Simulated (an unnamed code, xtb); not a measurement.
One start, two levels: ZrCl3(OH), start shape: trigonal monopyramidal, Cl at the apex.

```xyz
6

Zr    -0.4415     0.0066    -0.2596
Cl     0.4069     1.8051     1.6334
Cl    -0.5864     2.0264    -2.1135
Cl    -2.6269    -0.5936     1.2901
O      1.5858    -1.2284     0.0051
H      1.6621    -2.0162    -0.5556
```
Charge 0, spin multiplicity 1.

With GFN2-xTB in xtb the first stationary point (minimum) lies 85.6 kcal/mol below the start; the intended bonds are there, in a shape that is four-coordinate with largest angles of 116° and 116°; point group C3v.

**Question.** What does PBE-D3(BJ)/def2-TZVP with def2 ECPs, restricted as run in the unnamed code give from the same start?

**Answer.** The same connectivity: the first stationary point (minimum) lies 106.4 kcal/mol below the start; the intended bonds are there, in a shape that is tetrahedral; point group C3v.
Distances (Å): Zr1–Cl2 2.348, Zr1–Cl3 2.348, Zr1–Cl4 2.348, Zr1–O5 1.895, O5–H6 0.964; angles (°): Cl2–Zr1–Cl3 109.7, Cl2–Zr1–Cl4 109.7, Cl2–Zr1–O5 109.2, Cl3–Zr1–Cl4 109.7, Cl3–Zr1–O5 109.2, Cl4–Zr1–O5 109.2, Zr1–O5–H6 180.0.  Bonds are judged by distance (1.2 times the sum of covalent radii, 1.32 for bridging hydrogen, 1.5 where pieces are held stiffly; atoms across a flat four-ring of two O, N, S or halogen bridges, and doubly bridged s-block atoms, are not joined).
